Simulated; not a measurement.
Reactions of AlH4NSe, SMILES `[NH2][AlH][SeH]`.

Computed with an electronic-structure code on PBE0-D4/def2-TZVP structures; ΔE is electronic, products minus reactants. CBS: MP2 limit from def2 TZ/QZ plus the TZ coupled-cluster correction, frozen cores. This one scheme is used for every species. def2 core potentials past Kr. For Ga, Ge, Se, Sn outer-core shells are correlated without core-valence functions, which leaves a few kJ/mol of doubt a bond. Scalar relativity is left out up to krypton. One conformer a species, not always the lowest.

Task: Order these by ΔE at CCSD(T)/CBS, lowest first. (Best estimate.)
A. `[NH2][AlH][SeH]` + `NBO` → `NB(O)[SeH]` + `[NH2][AlH2]`
B. `[NH2][AlH][SeH]` + `CCl` → `Cl[CH2][AlH][SeH]` + NH₃
C. `[NH2][AlH][SeH]` + `[OH][SnH2][NH][SiH3]` → `[SiH3][NH][AlH][SeH]` + `[NH2][SnH2][OH]`
D. `[NH2][AlH][SeH]` + `BO` → `B[O][AlH][NH2]` + H₂Se
E. `[NH2][AlH][SeH]` + `CO[SiH2][S][GeH3]` → `C[O][AlH][SeH]` + `N[SiH2][S][GeH3]`
F. `[NH2][AlH][SeH]` + `CC(F)[SiH2]N` → `N[SiH2][AlH][SeH]` + `CC(N)F`
G. `[NH2][AlH][SeH]` + `C[O][GaH][O]C` → `C[O][GaH][SeH]` + `C[O][AlH][NH2]`
H. `[NH2][AlH][SeH]` + `C1=NC1` → `[SeH]C1=NC1` + `[NH2][AlH2]`

Result: G (-56.9 kJ/mol), D (-12.5 kJ/mol), E (+1.9 kJ/mol), C (+10.5 kJ/mol), A (+84.4 kJ/mol), B (+95.8 kJ/mol), F (+105.7 kJ/mol), H (+145.9 kJ/mol).

Largest T1 diagnostic: 0.014, for `C[O][GaH][O]C`.

Wall-clock times of runs on species here: PBE0-D4/def2-TZVP vibrational analysis (16 runs), 4.5 s to 6.4 min each. They ran on 2 to 4 threads of various AMD EPYC, Arm Neoverse and Intel Xeon processors (where recorded). Some shared hosts; development build.
